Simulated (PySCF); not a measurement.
# Ionisation energy of Pa⁵⁴⁺ by level of theory

Pa⁵⁴⁺ [Kr] 4d1 (2D) → Pa⁵⁵⁺ [Kr] (1S), as a difference of total energies. Calculation: PySCF 2.14, in an uncontracted even-tempered set (18 s from 7.4 bohr⁻², ratio 2.5; 14 p from 9.7 bohr⁻², ratio 2.5; 8 d from 9.7 bohr⁻², ratio 2.5; 4 f from 39 bohr⁻², ratio 2.7; 3 g from 59 bohr⁻², ratio 2.7); the spin-free X2C one-electron Hamiltonian (Gaussian nucleus). The calculations carry no spin-orbit coupling.

| method | ionisation energy (eV) |
| --- | --- |
| UHF | 3159.5 |
| B97-3 | 3162.8 |
| r2SCAN0 | 3161.7 |

Breit and QED terms and the two-electron picture change are absent.

The reference lies between the lowest fine-structure levels, while these numbers refer to the centres of the terms.

For comparison: 3193 ± 5 eV (theoretical estimate listed by NIST; NIST Atomic Spectra Database, ionization energies).
